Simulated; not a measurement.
One start relaxed at several levels (unnamed code in def2-TZVP with def2 ECPs; PBE unrestricted, r2SCAN unrestricted, B3LYP (VWN5) unrestricted, PBE0 unrestricted): [W(O)2Cl]+, multiplicity 1.

```xyz
4

W      0.2427     0.2503     0.3567
O      1.5267    -0.5097    -0.4878
O     -0.7109    -0.8488     1.2790
Cl    -1.0585     1.1081    -1.1478
```
Charge +1, spin multiplicity 1.

Bonds are judged by distance (1.2 times the sum of covalent radii, 1.32 for bridging hydrogen, 1.5 where pieces are held stiffly; atoms across a flat four-ring of two O, N, S or halogen bridges, and doubly bridged s-block atoms, are not joined).

| level | first stationary point | lowering from it (kcal/mol) | final structure | point group | Cl–W bonds (Å) | O–W bonds (Å) | lowest mode (cm⁻¹) | rough cost (core-s, shared machine) |
|---|---|---|---|---|---|---|---|---|
| PBE | minimum | 0.0 | same bonds, pyramidal, angles summing to 313° | Cs | 2.205 | 1.694 | 221 | 100 |
| r2SCAN | minimum | 0.0 | same bonds, pyramidal, angles summing to 315° | Cs | 2.197 | 1.682 | 226 | 300 |
| B3LYP (VWN5) | minimum | 0.0 | same bonds, pyramidal, angles summing to 316° | Cs | 2.211 | 1.683 | 220 | 200 |
| PBE0 | minimum | 0.0 | same bonds, pyramidal, angles summing to 315° | Cs | 2.192 | 1.670 | 225 | 200 |

No other multiplicity that converged ends lower. At the end point <S²> = 0.00. Spin–orbit coupling is left out, which matters for heavy atoms.
